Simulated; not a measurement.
Species: Ra. Configuration: [Rn] 7s2.

Calculated with a radial shooting solver on a logarithmic mesh with Libxc functionals: scalar-relativistic Kohn-Sham, PBEsol, spin-polarised, spherical densities, point nucleus; hard spherical wall at 3.5 bohr.

Energy parts (eV):
| part | energy |
|---|---|
| total | -679333.76 |
| kinetic | 786388.52 |
| electron-nucleus | -1711439.47 |
| Hartree | 257447.00 |
| exchange-correlation | -11729.81 |

Orbitals (lengths in bohr, moments of r in powers of bohr; r(max) is where P^2 peaks):
| orbital | occ. | eigenvalue (eV) | <1/r> | <r> | r(max) | <r^4> |
|---|---|---|---|---|---|---|
| 1s | 2 | -104189.5 | 113.8 | 0.01455 | 0.008774 | 2.468e-07 |
| 2s | 2 | -19131.71 | 26.77 | 0.06117 | 0.05163 | 0.00003454 |
| 2p | 6 | -16110.87 | 22.83 | 0.05641 | 0.04364 | 0.00003025 |
| 3s | 2 | -4730.823 | 9.892 | 0.1578 | 0.1459 | 0.001226 |
| 3p | 6 | -3882.670 | 8.771 | 0.1612 | 0.1476 | 0.001421 |
| 3d | 10 | -3097.913 | 8.179 | 0.1463 | 0.1204 | 0.001093 |
| 4s | 2 | -1145.731 | 4.297 | 0.3439 | 0.3259 | 0.02551 |
| 4p | 6 | -868.3824 | 3.814 | 0.3689 | 0.3464 | 0.03493 |
| 4d | 10 | -572.8285 | 3.442 | 0.3844 | 0.3504 | 0.04493 |
| 4f | 14 | -253.2900 | 3.085 | 0.3880 | 0.3079 | 0.05788 |
| 5s | 2 | -223.9442 | 1.891 | 0.7324 | 0.6887 | 0.5085 |
| 5p | 6 | -141.3436 | 1.629 | 0.8282 | 0.7660 | 0.8600 |
| 5d | 10 | -51.6157 | 1.308 | 1.007 | 0.8848 | 2.098 |
| 6s | 2 | -20.2172 | 0.7707 | 1.671 | 1.540 | 12.82 |
| 6p | 6 | -1.4724 | 0.6540 | 1.915 | 1.849 | 20.38 |
| 6d | 0 | 21.3658 | 0.5886 | 2.147 | 2.266 | 30.44 |
| 7s | 2 | 34.6601 | 0.6406 | 2.186 | 2.625 | 37.43 |
| 7p | 0 | 52.9409 | 0.6706 | 2.135 | 2.738 | 37.09 |

The highest occupied level is 7s at 34.660 eV. The configuration is held as typed, so some empty levels lie below it. The pressure on the wall is 786 GPa.

Timing: the calculation behind this took 0.34 s of wall time on one thread (processor not recorded).
